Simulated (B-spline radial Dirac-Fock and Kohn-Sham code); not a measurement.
**Atomic SCF run for Lr⁴⁺**

ΔSCF core binding energies without Breit or QED terms, calculated with a B-spline atomic structure program. Keys: rel is the Hamiltonian (dirac, or spin-free x2c and nr, where L3 and M5 stand for the whole 2p and 3d shells), method is hf or an exchange,correlation pair (spin-unpolarised, also for the hole states), nuc the nuclear model, radius_factor scales its radius, rmax is the box in bohr, h the logarithmic mesh step, order the B-spline order, points the quadrature points per cell, c_factor scales the speed of light, and damp, ndamp, maxit and tol steer the iteration. The run stops when the commutator error falls below 10·tol·max(1, Z/10), or the numerical noise floor, and the energy has settled to about 1e-8 Ha; the virial ratio is −V/T.

Input (task.json):

```json
{"items": [{"Z": 103, "q": 4, "cfg": [[1, 0, 2], [2, 0, 2], [2, 1, 6], [3, 0, 2], [3, 1, 6], [3, 2, 10], [4, 0, 2], [4, 1, 6], [4, 2, 10], [4, 3, 14], [5, 0, 2], [5, 1, 6], [5, 2, 10], [5, 3, 13], [6, 0, 2], [6, 1, 6]], "A": 266, "rrms": 5.9465, "do": "settings", "holes": ["K", "L3", "M5"],
  "settings": [{"rel": "dirac", "method": "hf", "nuc": "sphere", "radius_factor": 1.0, "rmax": 45.0, "h": 0.3, "order": 5, "points": 10, "c_factor": 1.0, "maxit": 60, "damp": 0.8, "ndamp": 3, "tol": 1e-08}]}]}
```

Command: `python xray2_run.py task.json out`

Ground-state iterations:

```
iter   energy (Ha)        error
   1   -37690.04220111  5.77e+00
   2   -37699.50236773  5.73e-01
   3   -37701.75685223  3.90e-01
   4   -37702.85175441  2.78e-01
   5   -37703.00079612  2.19e-01
   6   -37703.77877609  5.76e-02
   7   -37703.81698135  7.52e-03
   8   -37703.81757856  7.35e-04
   9   -37703.81758485  8.90e-05
  10   -37703.81758495  9.11e-06
  11   -37703.81758495  4.60e-07
```

The ground state converged in 11 iterations, with total energy -37703.81758 Ha, virial ratio 1.76048 and highest orbital energy -63.14 eV. ΔSCF binding energies: K (1s) 154112.5 eV, L3 (2p3/2) 22496.0 eV, M5 (3d5/2) 4941.4 eV.
